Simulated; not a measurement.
Consider the substitution at a C–S bond: `C=C(C)S[SiH3]` + H–F → `C=C(C)F` + `[SiH3]S`.

Isolated molecules relaxed with PBE0-D4/def2-TZVP; ΔE leaves out vibrations. CCSD(T)/CBS adds triple-zeta CCSD(T) − MP2 to the extrapolated MP2 energy (def2 sets, frozen cores). This one scheme is used for every species. Functionals use def2-TZVPP. B3LYP here is the variant with VWN-RPA as its local correlation; programs differ in this. One conformer a species, not always the lowest.

| level | ΔE (kJ/mol) | difference from CCSD(T)/CBS |
| --- | --- | --- |
| PBE-D4 | 14.9 | -12.6 |
| PBE0-D4 | 16.5 | -11.0 |
| ωB97X-V | 6.9 | -20.6 |
| ωB97M-V | 10.1 | -17.4 |
| B2PLYP | 8.9 | -18.6 |
| PBE | 3.8 | -23.7 |
| r2SCAN | 4.3 | -23.2 |
| PBE0 | 6.5 | -21.0 |
| B3LYP | -5.6 | -33.1 |
| HF/def2-TZVPP | -12.8 | -40.3 |
| MP2/def2-TZVPP | 37.2 | 9.7 |
| SCS-MP2/def2-TZVPP | 25.8 | -1.7 |
| CCSD/def2-TZVPP | 15.0 | -12.5 |
| SCS-MP2/def2-QZVPP | 29.6 | 2.1 |
| HF/CBS(def2) | -12.7 | -40.2 |
| CCSD/CBS(def2) | 21.7 | -5.8 |
| CCSD(T)/CBS | 27.5 | 0 |

Largest T1 diagnostic among the species: 0.011.

In def2-TZVPP, CCSD(T) changes the Hartree–Fock value by +33.5 kJ/mol (the triples alone add +5.8 kJ/mol) and MP2 changes it by +49.9 kJ/mol. The D4 term adds +17.9 kJ/mol with B3LYP and +9.9 kJ/mol with PBE0; it sums over pairs of atoms, weighted by their polarisabilities, and B3LYP, whose exchange is more repulsive, gets the larger term.

CCSD(T)/CBS has its own doubt, a few kJ/mol and more with outer-core shells, so smaller differences from it don't rank the levels.

Wall times of runs on species here (2 to 13 atoms): CCSD(T)/def2-QZVPP single point, 0.75 s on 2 threads; B97M-V/def2-TZVPP single point (3 runs), 0.45 to 4.8 s each on 2 to 4 threads; PBE0-D4/def2-TZVP relaxation (4 runs), 0.76 s to 1.7 min each on 2 to 4 threads; PBE0-D4/def2-TZVP vibrational analysis (3 runs), 1.2 to 53 s each on 2 to 4 threads. The processor was Arm Neoverse V1 (where recorded). Some hosts were shared with other jobs. The program was a development build.
